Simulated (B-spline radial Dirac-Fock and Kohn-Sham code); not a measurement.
L2 emission of Cf³⁺

System: californium as Cf³⁺ in the configuration [Rn] 5f9, inside a Watson sphere of charge -3 and radius 2.2 Å (a model of the Madelung potential; inside it an electron's potential energy is raised by 19.6 eV).

The computed values come from a radial B-spline solver: a relativistic independent-particle model: LDA orbitals of the hole state, radiative multipoles to third order, Auger rates from the Coulomb interaction with a continuum orbital, Dirac-Fock energies.

| line | multipole | energy (eV) | width (meV) | share (%) |
| --- | --- | --- | --- | --- |
| Lη | E1 | 18339.1 | 123 | 2.12 |
| L2-M3 | E2 | 19981.4 | 7.09 | 0.122 |
| Lβ1 | E1 | 20621.5 | 4360 | 75.1 |
| Lγ5 | E1 | 23286.6 | 34.5 | 0.594 |
| L2-N3 | E2 | 23810.7 | 2.24 | 0.0386 |
| Lγ1 | E1 | 24111.6 | 1040 | 17.8 |
| L2-N6 | E2 | 24569.4 | 7.64 | 0.132 |
| L2-O1 | E1 | 24686.1 | 9.51 | 0.164 |
| Lγ6 | E1 | 24967.3 | 224 | 3.85 |
| L2-P1 | E1 | 25050.6 | 1.99 | 0.0342 |

The listed lines hold 99.9 % of the radiative rate. The radiative width is 5.81 eV in the length form and 5.96 eV in the velocity form; the two differ because the transition energies are not eigenvalue differences of the potential that gave the orbitals.
